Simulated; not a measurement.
The aim was a calculation of C$_{7}$H$_{8}$CuN (SMILES C[N+]#[C-]->[Cu+].c1cc[cH-]c1), singlet, at a GFN2-xTB geometry (such geometries of metal compounds can be far from the true shape) with HF/STO-3G.

Input for the program:
Input:
```yaml
crystal:
  periodic: [false, false, false]
  atoms:
    - {symbol: Cu, position_ang: [-0.08676029, -0.04090091, -0.15181720]}
    - {symbol: C, position_ang: [-3.75064451, -1.14564231, -1.58551185]}
    - {symbol: C, position_ang: [-1.94014368, -2.95565451, -2.32933400]}
    - {symbol: C, position_ang: [-0.13534383, -1.73295516, -3.86463158]}
    - {symbol: C, position_ang: [-0.83104132, 0.83295193, -4.06934181]}
    - {symbol: C, position_ang: [-3.06534810, 1.19548268, -2.66067204]}
    - {symbol: H, position_ang: [-5.43936615, -1.51752998, -0.51039734]}
    - {symbol: H, position_ang: [-2.00799730, -4.94972012, -1.92301671]}
    - {symbol: H, position_ang: [1.41225675, -2.63197876, -4.83556326]}
    - {symbol: H, position_ang: [0.09422813, 2.23290748, -5.22259860]}
    - {symbol: H, position_ang: [-4.14034691, 2.92116510, -2.54946224]}
    - {symbol: C, position_ang: [4.33107959, 1.71257313, 6.51935788]}
    - {symbol: N, position_ang: [2.91880897, 1.14948195, 4.37735989]}
    - {symbol: C, position_ang: [1.73531997, 0.67737707, 2.58370644]}
    - {symbol: H, position_ang: [4.18517278, 3.72871688, 6.92886223]}
    - {symbol: H, position_ang: [6.30647366, 1.21934344, 6.19025845]}
    - {symbol: H, position_ang: [3.61069672, 0.63205216, 8.12165912]}
basis:
  gaussian:
    orbitals: STO-3G
hamiltonian:
  xc: hf
```

Output, abridged:

```
Functional definition: HF
775 factors; integrals over basis functions are off by at most 8.5e-5 eV
mean field evaluation 1: about -51717.6207 eV, gradient 2.1e2 eV
mean field evaluation 2: about -51718.0283 eV, gradient 2.1e2 eV
mean field evaluation 4: about -50995.2739 eV, gradient 2.0e2 eV
mean field evaluation 8: about -51277.8506 eV, gradient 2.2e2 eV
mean field evaluation 16: about -52654.0070 eV, gradient 4.6e1 eV
mean field evaluation 32: about -52699.0656 eV, gradient 1.0e-1 eV
mean field evaluation 64: about -52699.0741 eV, gradient 1.4e-5 eV
mean field evaluation 96: about -52699.0710 eV, gradient 3.9e-2 eV
mean field evaluation 128: about -52699.0679 eV, gradient 4.1e-1 eV
mean field evaluation 160: about -52699.0561 eV, gradient 1.3e-1 eV
mean field evaluation 192: about -52699.0306 eV, gradient 3.2e-1 eV
mean field evaluation 224: about -52698.8045 eV, gradient 5.4e-1 eV
mean field evaluation 256: about -52698.8488 eV, gradient 2.6e-1 eV
mean field evaluation 288: about -52687.8876 eV, gradient 3.1e1 eV
mean field evaluation 320: about -52696.0943 eV, gradient 1.0e1 eV
mean field evaluation 352: about -52690.5393 eV, gradient 2.5e1 eV
mean field evaluation 384: about -51261.1878 eV, gradient 2.2e2 eV
mean field evaluation 416: about -52699.0762 eV, gradient 1.5e-2 eV
mean field evaluation 448: about -52699.0720 eV, gradient 5.8e-2 eV
mean field evaluation 480: about -52699.0547 eV, gradient 1.1e0 eV
mean field evaluation 512: about -52699.0569 eV, gradient 1.7e-1 eV
mean field evaluation 544: about -52699.0289 eV, gradient 3.3e-1 eV
mean field evaluation 576: about -52698.7715 eV, gradient 7.9e-1 eV
mean field evaluation 608: about -52698.8479 eV, gradient 2.7e-1 eV
mean field evaluation 640: about -52696.2502 eV, gradient 6.1e0 eV
mean field evaluation 672: about -52693.9749 eV, gradient 1.7e1 eV
mean field evaluation 704: about -52697.1813 eV, gradient 1.2e0 eV
mean field evaluation 736: about -52680.6582 eV, gradient 3.9e1 eV
mean field evaluation 768: about -52692.6686 eV, gradient 8.8e0 eV
mean field -52699.07632316 eV, -1936.6553341594 hartree, gradient 2.1e-6 eV, S^2 0.000000; 1 other end points of the search recorded, 0 dependent functions left out
reference -52699.07632316 eV, -1936.6553341594 hartree; 43, 43 occupied and 23, 23 virtual orbitals, 775 factors
Total energy: -52699.07632316 eV, -1936.6553341594 hartree
```

Question: Find the mistake and give the fix.

Answer: Coordinates in bohr were typed under position_ang. The run ends without an error, but with the wrong result: -1936.65533 Eh against -1940.32799 Eh for the correct input (3.67 Eh). Mend: convert them to ångström.
Input:
```diff
   atoms:
-    - {symbol: Cu, position_ang: [-0.08676029, -0.04090091, -0.15181720]}
-    - {symbol: C, position_ang: [-3.75064451, -1.14564231, -1.58551185]}
-    - {symbol: C, position_ang: [-1.94014368, -2.95565451, -2.32933400]}
-    - {symbol: C, position_ang: [-0.13534383, -1.73295516, -3.86463158]}
-    - {symbol: C, position_ang: [-0.83104132, 0.83295193, -4.06934181]}
-    - {symbol: C, position_ang: [-3.06534810, 1.19548268, -2.66067204]}
-    - {symbol: H, position_ang: [-5.43936615, -1.51752998, -0.51039734]}
-    - {symbol: H, position_ang: [-2.00799730, -4.94972012, -1.92301671]}
-    - {symbol: H, position_ang: [1.41225675, -2.63197876, -4.83556326]}
-    - {symbol: H, position_ang: [0.09422813, 2.23290748, -5.22259860]}
-    - {symbol: H, position_ang: [-4.14034691, 2.92116510, -2.54946224]}
-    - {symbol: C, position_ang: [4.33107959, 1.71257313, 6.51935788]}
-    - {symbol: N, position_ang: [2.91880897, 1.14948195, 4.37735989]}
-    - {symbol: C, position_ang: [1.73531997, 0.67737707, 2.58370644]}
-    - {symbol: H, position_ang: [4.18517278, 3.72871688, 6.92886223]}
-    - {symbol: H, position_ang: [6.30647366, 1.21934344, 6.19025845]}
-    - {symbol: H, position_ang: [3.61069672, 0.63205216, 8.12165912]}
+    - {symbol: Cu, position_ang: [-0.04591157, -0.02164383, -0.08033820]}
+    - {symbol: C, position_ang: [-1.98475560, -0.60624780, -0.83901674]}
+    - {symbol: C, position_ang: [-1.02667982, -1.56406501, -1.23263047]}
+    - {symbol: C, position_ang: [-0.07162087, -0.91704038, -2.04507496]}
+    - {symbol: C, position_ang: [-0.43976813, 0.44077918, -2.15340295]}
+    - {symbol: C, position_ang: [-1.62211236, 0.63262219, -1.40796701]}
+    - {symbol: H, position_ang: [-2.87838861, -0.80304228, -0.27009064]}
+    - {symbol: H, position_ang: [-1.06258641, -2.61927909, -1.01761662]}
+    - {symbol: H, position_ang: [0.74733409, -1.39278318, -2.55886988]}
+    - {symbol: H, position_ang: [0.04986338, 1.18160375, -2.76368016]}
+    - {symbol: H, position_ang: [-2.19097723, 1.54581400, -1.34911732]}
+    - {symbol: C, position_ang: [2.29190862, 0.90625467, 3.44989562]}
+    - {symbol: N, position_ang: [1.54456719, 0.60827965, 2.31639910]}
+    - {symbol: C, position_ang: [0.91829178, 0.35845251, 1.36723857]}
+    - {symbol: H, position_ang: [2.21469806, 1.97315200, 3.66659599]}
+    - {symbol: H, position_ang: [3.33724214, 0.64524876, 3.27574370]}
+    - {symbol: H, position_ang: [1.91069842, 0.33446760, 4.29779692]}
 basis:
```
